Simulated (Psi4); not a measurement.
H2O4P, charge -1, singlet, geometry from GFN2-xTB (a state made from the parent by changing its charge) (dihydrogen phosphate, a gas-phase anion).

Psi4 was given this input:
```
memory 2 GB

molecule mol {
-1 1
O    -0.746271   -0.857006   -1.091932
P    -0.171837   -0.044728    0.010304
O    -0.941080    0.417801    1.193108
O     0.564831    1.303674   -0.647558
O     1.195562   -0.845457    0.542002
H     0.588907    1.867272    0.120639
H     1.404303   -1.348454   -0.240155
symmetry c1
}

set {
  basis 6-31g
  reference rks
  puream true
  save_jk true
  tdscf_states [5]
  tdscf_tda false
  d_convergence 1e-8
}

energy('td-bhhlyp')
print_variables()
```

**Question.** What does this run give for the lowest excitation energy found, total energy, excitation energies found?

**Answer.** 
| Property | Value |
|---|---|
| lowest excitation energy found | 7.93 eV |
| total energy | -643.1461 Eh |
| excitation energies found | 7.93, 8.15, 8.49, 9.07, 9.45 eV |

This anion holds its extra electron firmly, but the excitations listed lie above the energy that detaches it. 6-31G has no diffuse functions, so these levels are set by the small basis and would shift strongly in a more diffuse one.
